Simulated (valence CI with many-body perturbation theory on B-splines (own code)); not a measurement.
## E1 line list for Rg⁹⁷⁺

Level of theory: relativistic CI+MBPT: four valence electrons over a frozen Dirac-Fock core [Ne], radial functions for each j: 11 s, 11 p, 9 d, 7 f, 5 g, 2 h, 1 i, with the one-electron correlation potential Σ1 (screened to all orders), the two-electron term Σ2, the three-electron term Σ3, Breit, model QED; selected single and double excitations, second order for the rest (own B-spline code, finite nucleus).

No measured spectrum was set against this ion. As an estimate, large intervals hold to a few tenths of a per cent, small ones and those within an open d or f shell to about a per cent. The start configuration was taken from a lighter ion of the sequence.

Lines 201 to 250 of 283 in falling wavelength, among levels below 7180.1 eV, chosen from the strongest by gf and those to the six lowest levels. Wavelengths and rates use the calculated energies. Electric multipoles are in the length gauge, E1 and E2 with the static RPA response of the core. Weak lines are less certain than strong ones. Lines between different terms over intervals too small for the method are left out, as are lines whose strength nearly cancels. The highest levels of a list are the least certain.

Levels are named by their leading jj configuration (3d3/2^4 stands for four electrons in 3d with j = 3/2), which in mixed levels can hold well under half, so a name can repeat and another be missing. Letters in brackets count levels of one name in rising energy.

```
λ vac (nm)                           Upper                   Lower   A (s⁻¹)  log gf  Branch %
    0.3769      (3s 3p1/2 3d3/2^2) J=2 [b]  (3s 3p1/2^2 3d3/2) J=2  2.54e+14    0.43      82.1
    0.3768          (3s^2 3d3/2^2) J=0 [a]  (3s 3p1/2^2 3p3/2) J=1  2.04e+14   -0.36      82.2
    0.3768          (3s^2 3p3/2 3d3/2) J=0  (3s^2 3p1/2 3p3/2) J=1  2.09e+14   -0.35      99.9
    0.3767          (3s^2 3p3/2 3d3/2) J=1  (3s^2 3p1/2 3p3/2) J=1  2.58e+14    0.22      94.1
    0.3764          (3s^2 3p3/2 3d3/2) J=2  (3s^2 3p1/2 3p3/2) J=1  8.16e+13   -0.06      24.8
    0.3763          (3s^2 3p1/2 3d3/2) J=1      (3s^2 3p1/2^2) J=0  2.98e+14    0.28     100.0
    0.3761      (3s 3p1/2 3d3/2^2) J=1 [b]  (3s 3p1/2^2 3d3/2) J=1  2.11e+14    0.13      87.1
    0.3761          (3s^2 3d3/2 3d5/2) J=1  (3s^2 3p1/2 3d5/2) J=2  2.43e+14    0.19      98.6
    0.3753      (3s 3p1/2 3d3/2^2) J=2 [b]  (3s 3p1/2^2 3d3/2) J=1  5.49e+13   -0.24      17.8
    0.3746  (3s 3p1/2 3p3/2 3d3/2) J=2 [e]  (3s 3p1/2^2 3p3/2) J=2  8.79e+13   -0.03      28.9
    0.3736  (3s 3p1/2 3p3/2 3d3/2) J=1 [d]  (3s 3p1/2^2 3p3/2) J=2  2.12e+12   -1.88       0.7
    0.3716  (3s 3p1/2 3p3/2 3d3/2) J=2 [f]  (3s^2 3p1/2 3d3/2) J=2  1.14e+14    0.07      25.1
    0.3710  (3s 3p1/2 3p3/2 3d3/2) J=2 [f]  (3s 3p1/2^2 3p3/2) J=1  3.85e+07   -6.40       0.0
    0.3672  (3s 3p1/2 3p3/2 3d3/2) J=2 [f]  (3s 3p1/2^2 3p3/2) J=2  4.04e+12   -1.39       0.9
    0.3663          (3s^2 3d3/2^2) J=0 [b]  (3s 3p1/2^2 3p3/2) J=1  1.66e+12   -2.48       0.3
    0.3362  (3s 3p1/2 3p3/2 3d5/2) J=2 [a]  (3s^2 3p1/2 3d3/2) J=2  7.58e+09   -4.19       0.0
    0.3357  (3s 3p1/2 3p3/2 3d5/2) J=2 [a]  (3s 3p1/2^2 3p3/2) J=1  1.11e+11   -3.03       0.6
    0.3348  (3s 3p1/2 3p3/2 3d5/2) J=3 [a]  (3s^2 3p1/2 3d3/2) J=2  8.63e+09   -3.99       0.2
    0.3333  (3s 3p1/2 3p3/2 3d5/2) J=3 [b]  (3s^2 3p1/2 3d3/2) J=2  9.47e+08   -4.96       0.0
    0.3326  (3s 3p1/2 3p3/2 3d5/2) J=1 [a]  (3s^2 3p1/2 3d3/2) J=2  1.69e+11   -3.08       3.0
    0.3326  (3s 3p1/2 3p3/2 3d5/2) J=2 [a]  (3s 3p1/2^2 3p3/2) J=2  6.34e+11   -2.28       3.5
    0.3322  (3s 3p1/2 3p3/2 3d5/2) J=1 [a]  (3s 3p1/2^2 3p3/2) J=1  7.40e+11   -2.43      13.1
    0.3319  (3s 3p1/2 3p3/2 3d5/2) J=2 [b]  (3s^2 3p1/2 3d3/2) J=2  7.16e+11   -2.23       2.9
    0.3314  (3s 3p1/2 3p3/2 3d5/2) J=2 [b]  (3s 3p1/2^2 3p3/2) J=1  4.51e+11   -2.43       1.8
    0.3312  (3s 3p1/2 3p3/2 3d5/2) J=3 [a]  (3s 3p1/2^2 3p3/2) J=2  2.59e+11   -2.53       5.1
    0.3312  (3s 3p1/2 3p3/2 3d5/2) J=3 [c]  (3s^2 3p1/2 3d3/2) J=2  4.75e+10   -3.26       0.1
    0.3305  (3s 3p1/2 3p3/2 3d5/2) J=1 [b]  (3s^2 3p1/2 3d3/2) J=2  4.16e+09   -4.69       0.0
    0.3301  (3s 3p1/2 3p3/2 3d5/2) J=1 [b]  (3s 3p1/2^2 3p3/2) J=1  1.79e+11   -3.06       0.5
    0.3300          (3s^2 3p3/2 3d5/2) J=2  (3s^2 3p1/2 3p3/2) J=2  3.04e+11   -2.61      11.8
    0.3297  (3s 3p1/2 3p3/2 3d5/2) J=3 [b]  (3s 3p1/2^2 3p3/2) J=2  2.00e+09   -4.64       0.0
    0.3291  (3s 3p1/2 3p3/2 3d5/2) J=1 [a]  (3s 3p1/2^2 3p3/2) J=2  1.26e+10   -4.21       0.2
    0.3289          (3s^2 3p3/2 3d5/2) J=2  (3s^2 3p1/2 3p3/2) J=1  8.32e+09   -4.17       0.3
    0.3288  (3s 3p1/2 3p3/2 3d5/2) J=2 [c]  (3s^2 3p1/2 3d3/2) J=2  3.00e+10   -3.61       0.1
    0.3286  (3s 3p1/2 3p3/2 3d5/2) J=3 [d]  (3s^2 3p1/2 3d3/2) J=2  1.15e+09   -4.89       0.0
    0.3285  (3s 3p1/2 3p3/2 3d5/2) J=1 [c]  (3s^2 3p1/2 3d3/2) J=2  5.46e+10   -3.58       0.4
    0.3284  (3s 3p1/2 3p3/2 3d5/2) J=2 [b]  (3s 3p1/2^2 3p3/2) J=2  6.89e+11   -2.25       2.8
    0.3283  (3s 3p1/2 3p3/2 3d5/2) J=2 [c]  (3s 3p1/2^2 3p3/2) J=1  2.58e+11   -2.68       1.2
    0.3280  (3s 3p1/2 3p3/2 3d5/2) J=1 [c]  (3s 3p1/2^2 3p3/2) J=1  7.38e+10   -3.45       0.6
    0.3277      (3s 3p1/2 3p3/2 3d5/2) J=0  (3s 3p1/2^2 3p3/2) J=1  2.86e+12   -2.34      29.3
    0.3277  (3s 3p1/2 3p3/2 3d5/2) J=3 [c]  (3s 3p1/2^2 3p3/2) J=2  1.14e+12   -1.89       1.5
    0.3274          (3s^2 3p3/2 3d5/2) J=3  (3s^2 3p1/2 3p3/2) J=2  1.03e+10   -3.94       0.2
    0.3270  (3s 3p1/2 3p3/2 3d5/2) J=1 [b]  (3s 3p1/2^2 3p3/2) J=2  5.03e+11   -2.62       1.4
    0.3269  (3s 3p1/2 3p3/2 3d5/2) J=2 [d]  (3s^2 3p1/2 3d3/2) J=2  1.45e+10   -3.94       0.0
    0.3264  (3s 3p1/2 3p3/2 3d5/2) J=2 [d]  (3s 3p1/2^2 3p3/2) J=1  2.41e+11   -2.72       0.1
    0.3256          (3s^2 3p3/2 3d5/2) J=1  (3s^2 3p1/2 3p3/2) J=2  4.68e+11   -2.65      11.1
    0.3254  (3s 3p1/2 3p3/2 3d5/2) J=2 [c]  (3s 3p1/2^2 3p3/2) J=2  9.09e+10   -3.14       0.4
    0.3251  (3s 3p1/2 3p3/2 3d5/2) J=3 [d]  (3s 3p1/2^2 3p3/2) J=2  2.50e+10   -3.56       0.0
    0.3250  (3s 3p1/2 3p3/2 3d5/2) J=1 [c]  (3s 3p1/2^2 3p3/2) J=2  1.37e+10   -4.19       0.1
    0.3246          (3s^2 3p3/2 3d5/2) J=1  (3s^2 3p1/2 3p3/2) J=1  2.62e+10   -3.91       0.6
    0.3235          (3s^2 3d3/2 3d5/2) J=3  (3s^2 3p1/2 3d3/2) J=2  1.06e+07   -6.93       0.0
```

(1) How does gf follow from A for the line at 0.3288 nm?

Answers

(1) gf = 1.4992 × (2J+1)_upper × A / σ², with σ = 30411932 cm⁻¹ and 2J+1 = 5: gf = 0.000243.

Time and hardware: the run behind this took 3 min of wall time on one thread of Arm Neoverse V2. The host was shared, so the time is rough.
